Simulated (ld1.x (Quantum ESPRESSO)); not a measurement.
## u(r) = r·R(r): atom against pseudo-atom (Np (Z = 93))

Columns: radius, all-electron u(r) and pseudo u(r) of the 7p shell (level -1.21 eV) of neptunium in the configuration [Rn] 5f4 6d1 7s2 7p0; LDA (PZ), scalar-relativistic, TM semilocal scheme, ld1.x (Quantum ESPRESSO) 7.5.

```json
{"r (bohr)": "0.168", "all-electron": "0.0022", "pseudo": "-0.0067"}
{"r (bohr)": "0.335", "all-electron": "0.0442", "pseudo": "-0.0250"}
{"r (bohr)": "0.503", "all-electron": "-0.0974", "pseudo": "-0.0512"}
{"r (bohr)": "0.670", "all-electron": "-0.1011", "pseudo": "-0.0792"}
{"r (bohr)": "0.838", "all-electron": "-0.0076", "pseudo": "-0.1037"}
{"r (bohr)": "1.005", "all-electron": "0.0946", "pseudo": "-0.1203"}
{"r (bohr)": "1.172", "all-electron": "0.1643", "pseudo": "-0.1281"}
{"r (bohr)": "1.340", "all-electron": "0.1937", "pseudo": "-0.1285"}
{"r (bohr)": "1.508", "all-electron": "0.1882", "pseudo": "-0.1244"}
{"r (bohr)": "1.675", "all-electron": "0.1578", "pseudo": "-0.1194"}
{"r (bohr)": "1.842", "all-electron": "0.1116", "pseudo": "-0.1162"}
{"r (bohr)": "2.010", "all-electron": "0.0564", "pseudo": "-0.1169"}
{"r (bohr)": "2.178", "all-electron": "-0.0024", "pseudo": "-0.1232"}
{"r (bohr)": "2.345", "all-electron": "-0.0608", "pseudo": "-0.1363"}
{"r (bohr)": "2.512", "all-electron": "-0.1170", "pseudo": "-0.1573"}
{"r (bohr)": "2.680", "all-electron": "-0.1698", "pseudo": "-0.1867"}
{"r (bohr)": "2.848", "all-electron": "-0.2181", "pseudo": "-0.2229"}
{"r (bohr)": "3.015", "all-electron": "-0.2613", "pseudo": "-0.2619"}
{"r (bohr)": "3.182", "all-electron": "-0.2996", "pseudo": "-0.2996"}
{"r (bohr)": "3.350", "all-electron": "-0.3333", "pseudo": "-0.3333"}
{"r (bohr)": "3.518", "all-electron": "-0.3623", "pseudo": "-0.3623"}
{"r (bohr)": "3.685", "all-electron": "-0.3867", "pseudo": "-0.3867"}
{"r (bohr)": "3.852", "all-electron": "-0.4070", "pseudo": "-0.4070"}
{"r (bohr)": "4.020", "all-electron": "-0.4236", "pseudo": "-0.4236"}
{"r (bohr)": "4.188", "all-electron": "-0.4366", "pseudo": "-0.4366"}
{"r (bohr)": "4.355", "all-electron": "-0.4463", "pseudo": "-0.4463"}
```

**Question.** How many radial nodes do the two functions have?

**Answer.** The all-electron 7p function has n − l − 1 = 5 (the table is too coarse to show those close to the nucleus); the pseudo-wave has 0, since the states of the same l below it are removed with the core.

**Question.** At about which radius was the pseudo-wave matched?

**Answer.** 3.30 bohr, where the columns begin to agree (steps of 0.17 bohr).

**Question.** Is the pseudo-wave norm-conserving?

**Answer.** Yes: the TM semilocal scheme keeps the norm inside the radius equal to the all-electron one, which fixes the energy derivative of the logarithmic derivative at the level.

Run time: the run behind this took 2.7 s of wall time on one thread (processor not recorded).
